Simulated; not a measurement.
Reaction (ligand exchange at the Sn–N bond): `[NH2][Sn][N]([SiH3])[SiH3]` + CH₃OH → `C[O][Sn][NH2]` + `[SiH3]N[SiH3]`

Computed with an electronic-structure code on PBE0-D4/def2-TZVP structures; ΔE is electronic, products minus reactants. CBS: MP2 limit from def2 TZ/QZ plus the TZ coupled-cluster correction, frozen cores. This one scheme is used for every species. DFT in def2-TZVPP. B3LYP here is the variant with VWN-RPA as its local correlation; programs differ in this. Elements past krypton have def2 core potentials. For Sn outer-core shells are correlated without core-valence functions, which leaves a few kJ/mol of doubt a bond. Each species was taken in one conformer, which may not be the lowest.

`[NH2][Sn][N]([SiH3])[SiH3]`:

Cartesian coordinates in Å:
```
N 0.070 0.370 2.666
Sn 0.591 1.635 1.187
N 0.142 0.325 -0.368
Si -0.610 -1.211 -0.137
Si 0.508 0.843 -1.973
H -0.191 -0.602 2.588
H 0.119 0.651 3.633
H 0.146 -2.056 0.831
H -0.665 -1.938 -1.437
H -1.998 -1.083 0.388
H -0.700 0.892 -2.844
H 1.504 -0.041 -2.642
H 1.084 2.216 -1.891
```

CH₃OH:

Z-matrix (Å, degrees):
```
C
O 1 1.409
H 1 1.097 2 112.4
H 1 1.090 2 107.0 3 -118.5
H 1 1.097 2 112.4 3 123.0
H 2 0.959 1 108.5 3 -61.6
```

`C[O][Sn][NH2]`:

Z-matrix (Å, degrees):
```
C
O 1 1.397
H 1 1.100 2 112.4
H 1 1.095 2 109.1 3 -119.1
H 1 1.100 2 112.4 3 121.8
Sn 2 1.984 1 126.2 3 -60.9
N 6 2.019 2 96.0 1 -0.0
H 7 1.009 6 125.6 2 -0.0
H 7 1.008 6 123.3 2 -179.9
```

`[SiH3]N[SiH3]`:

Z-matrix (Å, degrees):
```
Si
N 1 1.726
H 1 1.490 2 112.6
H 1 1.484 2 107.4 3 119.9
H 1 1.489 2 110.9 3 -120.0
Si 2 1.726 1 128.9 3 -109.8
H 2 1.011 1 115.5 3 66.2
H 6 1.490 2 112.6 1 109.8
H 6 1.484 2 107.4 1 -10.1
H 6 1.488 2 110.9 1 -130.1
```

```csv
level,ΔE (kcal/mol),difference from CCSD(T)/CBS
PBE0-D4,-1.5,-0.3
B3LYP-D4,-2.8,-1.6
ωB97X-V,-3.5,-2.3
ωB97M-V,-2.7,-1.5
B2PLYP,-4.0,-2.8
PBE,-4.1,-2.9
r2SCAN,-3.5,-2.3
B3LYP,-5.9,-4.7
HF/def2-TZVPP,-5.4,-4.2
MP2/def2-TZVPP,-0.3,0.9
SCS-MP2/def2-TZVPP,-1.4,-0.2
CCSD/def2-TZVPP,-1.7,-0.5
CCSD(T)/def2-TZVPP,-0.9,0.3
MP2/def2-QZVPP,-0.5,0.7
HF/CBS(def2),-5.6,-4.4
CCSD/CBS(def2),-1.9,-0.7
CCSD(T)/CBS,-1.2,0
```

Largest T1 diagnostic among the species: 0.017.

In def2-TZVPP, CCSD(T) changes the Hartree–Fock value by +4.5 kcal/mol (the triples alone add +0.7 kcal/mol) and MP2 changes it by +5.2 kcal/mol. The D4 term adds +3.0 kcal/mol with B3LYP and +1.7 kcal/mol with PBE0; it sums over pairs of atoms, weighted by their polarisabilities, and B3LYP, whose exchange is more repulsive, gets the larger term.

CCSD(T)/CBS has its own doubt, a few kJ/mol and more with outer-core shells, so smaller differences from it don't rank the levels.

Wall-clock times of runs on species here (6 to 13 atoms): PBE0-D4/def2-TZVPP single point (4 runs), 1.2 to 7.5 s each on 2 to 4 threads, plus one NVIDIA H100 GPU for one of the runs; B97M-V/def2-TZVPP single point (3 runs), 4.3 to 11 s each on 2 to 4 threads; MP2/def2-QZVPP single point (2 runs), 15 to 25 s each on 2 to 4 threads, plus one NVIDIA H100 GPU for one of the runs; PBE0-D4/def2-TZVP vibrational analysis (3 runs), 29 s to 2.9 min each on 2 to 4 threads. The processor was AMD EPYC 7R13 (where recorded). Some hosts and some GPUs were shared, and the program was a development build.
